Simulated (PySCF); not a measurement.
- NMR shieldings at PBE0/pcSseg-1/GIAO
- geometry from GFN2-xTB
- code: PySCF 2.14
- non-relativistic Hamiltonian, gas phase, equivalent nuclei averaged, a single conformation

δ = σ(ref) − σ, references computed at the same level: TMS for ¹H (31.72 ppm), ¹³C (186.93 ppm). Shifts are as computed. Against solution values, carbons near 30 ppm lie about +3 ppm off and those near 130 ppm about +5 ppm; carbons on Cl a further +6 ppm. Of 1211 compounds with measured shifts, 218 miss one by over three times the rms of a fit or turn the order of signals round; such compounds aren't used in these exercises. Carbons bonded to Cl come out too deshielded.

Problem. Order these molecules by the shift of their most deshielded carbon-bound hydrogen, lowest δ first.
A. F[C@@H]1C=CO/C1=C/Cl
B. [SiH3][SiH2]c1ccc(Cl)cn1
C. N#C/C=C/C#N
D. C=C1C[C@H](OC=O)C1=C

Solution. C (6.23 ppm, hydrogen on an alkene CH), A (6.75 ppm, hydrogen on an alkene carbon bearing oxygen), D (8.18 ppm, hydrogen on an ester carbonyl carbon), B (8.94 ppm, hydrogen on an aromatic CH next to a ring nitrogen).

Problem. How many ¹³C and ¹H signals does each give (equivalence by symmetry and fast rotation, but not about amide C–N or C=N bonds)? `C=C1C[C@H](OC=O)C1=C`, `[SiH3][SiH2]c1ccc(Cl)cn1`, `N#C/C=C/C#N`, `F[C@@H]1C=CO/C1=C/Cl`

Solution. C=C1C[C@H](OC=O)C1=C: 7 C, 8 H; [SiH3][SiH2]c1ccc(Cl)cn1: 5 C, 5 H; N#C/C=C/C#N: 2 C, 1 H; F[C@@H]1C=CO/C1=C/Cl: 5 C, 4 H.

Run times: 4 timed runs behind this (PBE0/pcSseg-1 NMR shielding; inputs of 8 to 17 atoms) took 5.8 s to 2.3 min of wall time each, on one thread of Arm Neoverse N1 or Intel Xeon at 2.5 GHz (where recorded). Some hosts were shared with other jobs, which can slow a run.
